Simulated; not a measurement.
`C[CH2][In]([NH2])[Cl]` + H–F → `C[CH2][In]([F])[Cl]` + NH₃  (ligand exchange at the In–N bond)

Gas-phase electronic energies from the program, PBE0-D4/def2-TZVP geometries. CCSD(T)/CBS is the MP2 limit (def2-TZVPP, def2-QZVPP) plus CCSD(T) − MP2 in def2-TZVPP, frozen cores. This one scheme is used for every species. DFT in def2-TZVPP. def2 core potentials past Kr. For In outer-core shells are correlated without core-valence functions, which leaves a few kJ/mol of doubt a bond. One conformer a species, not always the lowest.

`C[CH2][In]([NH2])[Cl]`:

Z-matrix (Å, degrees):
```
C
C 1 1.521
H 1 1.092 2 111.9
H 1 1.095 2 110.8 3 -120.1
H 1 1.092 2 111.9 3 119.8
In 2 2.143 1 113.1 3 -58.8
H 2 1.093 1 111.7 3 -179.8
H 2 1.093 1 111.6 3 61.1
Cl 6 2.359 2 115.6 1 4.7
N 6 2.005 2 135.9 1 177.5
H 10 1.008 6 120.5 2 29.1
H 10 1.009 6 117.0 2 167.9
```

H–F:

Z-matrix (Å, degrees):
```
F
H 1 0.920
```

`C[CH2][In]([F])[Cl]`:

Cartesian coordinates in Å:
```
C -0.431 0.596 1.225
C 0.051 0.733 -0.210
In 0.428 -1.141 -1.175
F 0.150 -2.815 -0.212
Cl 1.164 -1.624 -3.321
H -1.367 0.040 1.292
H -0.603 1.584 1.663
H 0.296 0.080 1.855
H 0.986 1.295 -0.279
H -0.675 1.251 -0.840
```

NH₃:

Cartesian coordinates in Å:
```
N -0.277 -0.033 -0.036
H 0.073 -0.609 0.719
H 0.243 -0.284 -0.868
H -0.039 0.926 0.185
```

| level | ΔE (kJ/mol) |
| --- | --- |
| PBE0-D4 | -52.7 |
| PBE | -61.3 |
| r2SCAN | -62.0 |
| HF/def2-TZVPP | -67.6 |
| CCSD(T)/def2-TZVPP | -46.1 |
| HF/def2-QZVPP | -69.4 |
| HF/CBS(def2) | -69.6 |
| CCSD/CBS(def2) | -48.2 |

**Question.** What does CCSD(T)/CBS give? (Estimate.)

**Answer.** The calculation gave: -46.5 kJ/mol. The listed levels differ from it by -6.2, -14.8, -15.5, -21.1, 0.4, -22.9, -23.1, -1.7 kJ/mol.

Largest T1 diagnostic among the species: 0.013.

In def2-TZVPP, CCSD(T) changes the Hartree–Fock value by +21.5 kJ/mol (the triples alone add +1.7 kJ/mol) and MP2 changes it by +27.0 kJ/mol. From PBE to PBE0 (25 % exact exchange), in def2-TZVPP and without D4, ΔE moves by +5.0 kJ/mol. The D4 term adds +6.4 kJ/mol with B3LYP and +3.6 kJ/mol with PBE0; it sums over pairs of atoms, weighted by their polarisabilities, and B3LYP, whose exchange is more repulsive, gets the larger term.

B3LYP here is the variant with VWN-RPA as its local correlation; programs differ in this.

CCSD(T)/CBS has its own doubt, a few kJ/mol and more with outer-core shells, so smaller differences from it don't rank the levels.

Wall-clock times of runs on species here (2 to 12 atoms): PBE0-D4/def2-TZVPP single point (4 runs), 0.15 to 23 s each on 2 to 4 threads, plus one NVIDIA H100 GPU for one of the runs; PBE0-D4/def2-TZVP vibrational analysis (3 runs), 1.2 s to 3.2 min each on 2 to 4 threads; CCSD(T)/def2-TZVPP single point (4 runs), 0.25 s to 5.2 min each on 2 to 4 threads, plus one NVIDIA H100 GPU for one of the runs; PBE0-D4/def2-TZVP relaxation (4 runs), 0.76 s to 3.7 min each on 2 to 4 threads, plus one NVIDIA H100 GPU for one of the runs. They ran on AMD EPYC 7R13 or Arm Neoverse V2 (where recorded). Some hosts and some GPUs were shared, and the program was a development build.
